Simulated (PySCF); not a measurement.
Input for PySCF:
```python
from pyscf import gto, scf, dft

mol = gto.Mole()
mol.atom = '''
    Br    1.88530000   -0.43270000   -0.15840000
    C    -0.00000000   -0.00000000   -0.00000000
    Br   -0.26770000    1.88070000   -0.39740000
    Br   -0.59920000   -0.37070000    1.80840000
    Br   -1.01850000   -1.07720000   -1.25260000
'''
mol.basis = 'pcseg-1'
mol.spin = 2
mol.verbose = 4
mol.build()

mf = dft.UKS(mol)
mf.xc = 'bhandhlyp'
mf = mf.density_fit(auxbasis='def2-universal-jkfit')
mf.kernel()
mf.analyze()
```

Problem. Give the dipole moment at the level DF-BHANDHLYP/pcseg-1 in PySCF.

Solution. 1.41 D

Problem. Estimate the HOMO energy that DF-BHANDHLYP/pcseg-1 returns for this input.

Solution. -5.34 eV

Problem. Estimate the total energy that DF-BHANDHLYP/pcseg-1 returns for this input.

Solution. -10333.2173 Eh

Problem. What is the computed number of basis functions (DF-BHANDHLYP/pcseg-1)?

Solution. 122

Problem. Estimate the nuclear repulsion energy that DF-BHANDHLYP/pcseg-1 returns for this input.

Solution. 1456.2584 Eh

Problem. What <S^2> does DF-BHANDHLYP/pcseg-1 give?

Solution. 2.009

The input sets a triplet, which is an excited state of CBr4: the ground state is a closed-shell singlet. These values belong to the triplet solution on which the SCF converged, which isn't shown to be the lowest triplet.
